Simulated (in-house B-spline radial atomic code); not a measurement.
Ionisation energies with and without relativity, with size and susceptibility from the Dirac run. Dirac energy differences include first-order Breit, QED and recoil terms. NIST's values go from ground level to ground level; the uncertainty of those that are theory runs from under 0.1 % in few-electron ions to several per cent in heavy many-electron ones. Computed with an all-electron radial atomic-structure program (B-spline basis): non-relativistic Hartree-Fock and Dirac-Hartree-Fock, averages of the configuration (point nuclei without relativity, finite nuclei with it).

For ions that NIST doesn't list, the configuration is carried over from the isoelectronic series.

```
 ion           configuration     configuration after  ionisation non-relativistic (eV)  ionisation Dirac Breit and QED (eV)  tabulated value (eV)  radius at density 0.001 (bohr)  diamagnetic susceptibility (10⁻⁶ cm³/mol)
Cr2+                [Ar] 3d4                [Ar] 3d3                             28.94                                28.75                30.959                           3.058                                    -12.988
Ni2+                [Ar] 3d8                [Ar] 3d7                                 ?                                    ?                     ?                               ?                                          ?
Tc2+                [Kr] 4d5                [Kr] 4d4                             27.50                                27.09                 29.55                           3.514                                    -24.587
Cd2+               [Kr] 4d10                [Kr] 4d9                             36.69                                36.10                37.468                           3.186                                    -23.077
Pr2+                [Xe] 4f3                [Xe] 4f2                             21.26                                18.02               21.6237                           3.621                                     -33.67
Eu2+                [Xe] 4f7                [Xe] 4f6                                 ?                                    ?                     ?                               ?                                          ?
Lu2+           [Xe] 4f14 6s1               [Xe] 4f14                             18.71                                19.94               20.9594                           4.128                                    -34.173
Po2+  [Xe] 4f14 5d10 6s2 6p2  [Xe] 4f14 5d10 6s2 6p1                                 ?                                    ?                     ?                               ?                                          ?
No2+               [Rn] 5f14               [Rn] 5f13                             34.58                                24.85                  25.8                           3.411                                    -40.132
Og2+  [Rn] 5f14 6d10 7s2 7p4  [Rn] 5f14 6d10 7s2 7p3                             25.89                                28.11                     -                           4.241                                    -58.766
```

(1) Fill in the row of Ni2+.

(2) Fill in the row of Eu2+.

(3) Fill in the row of Po2+.

Answers

(1) ionisation non-relativistic (eV): 34.78; ionisation Dirac Breit and QED (eV): 34.50; tabulated value (eV): 35.187; radius at density 0.001 (bohr): 2.875; diamagnetic susceptibility (10⁻⁶ cm³/mol): -12.151.

(2) ionisation non-relativistic (eV): 23.87; ionisation Dirac Breit and QED (eV): 20.05; tabulated value (eV): 24.84; radius at density 0.001 (bohr): 3.46; diamagnetic susceptibility (10⁻⁶ cm³/mol): -31.426.

(3) ionisation non-relativistic (eV): 24.52; ionisation Dirac Breit and QED (eV): 25.07; tabulated value (eV): 27.3; radius at density 0.001 (bohr): 4.05; diamagnetic susceptibility (10⁻⁶ cm³/mol): -41.819.

Run times: 40 timed runs behind this needed 0.04 to 2.4 s of wall time each (median 0.67 s), on one thread (processor not recorded).
